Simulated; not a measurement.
`C[CH](Cl)[GeH3]` + `BN/C=N/C=C` → `BN/C=[N]/[GeH3]` + `C=CC(C)Cl`  (formal exchange of groups at a Ge–C bond)

Gas-phase electronic energies from the program, PBE0-D4/def2-TZVP geometries. CCSD(T)/CBS is the MP2 limit (def2-TZVPP, def2-QZVPP) plus CCSD(T) − MP2 in def2-TZVPP, frozen cores. Double bonds are as drawn, so ΔE can hold a change between cis and trans. DFT in def2-TZVPP. For Ge outer-core shells are correlated without core-valence functions, which leaves a few kJ/mol of doubt a bond. Scalar relativity is left out up to krypton. Each species was taken in one conformer, which may not be the lowest.

| level | ΔE (kJ/mol) | difference from CCSD(T)/CBS |
| --- | --- | --- |
| PBE-D4 | -26.9 | 12.2 |
| r2SCAN-D4 | -32.8 | 6.3 |
| PBE0-D4 | -31.5 | 7.6 |
| ωB97X-V | -37.9 | 1.2 |
| B2PLYP | -39.8 | -0.7 |
| HF/def2-TZVPP | -52.1 | -13.0 |
| CCSD/def2-TZVPP | -42.9 | -3.8 |
| MP2/def2-QZVPP | -41.6 | -2.5 |
| SCS-MP2/def2-QZVPP | -44.8 | -5.7 |
| CCSD/CBS(def2) | -40.6 | -1.5 |
| CCSD(T)/CBS | -39.1 | 0 |

Largest T1 diagnostic among the species: 0.015.

From PBE to PBE0 (25 % exact exchange), in def2-TZVPP and without D4, ΔE moves by −4.5 kJ/mol. In def2-TZVPP, CCSD(T) changes the Hartree–Fock value by +10.7 kJ/mol (the triples alone add +1.5 kJ/mol) and MP2 changes it by +9.4 kJ/mol.

CCSD(T)/CBS has its own doubt, a few kJ/mol and more with outer-core shells, so smaller differences from it don't rank the levels.

Wall times of runs on species here (11 to 13 atoms): PBE-D4/def2-TZVPP single point (4 runs), 2.3 to 10 s each; r2SCAN-D4/def2-TZVPP single point (4 runs), 4.5 to 15 s each; MP2/def2-QZVPP single point (4 runs), 23 s to 1.8 min each; PBE0-D4/def2-TZVP vibrational analysis (2 runs), 2.8 to 11 min each. They ran on 4 threads of various Arm Neoverse and Intel Xeon processors. The hosts were shared with other jobs. The program was a development build.
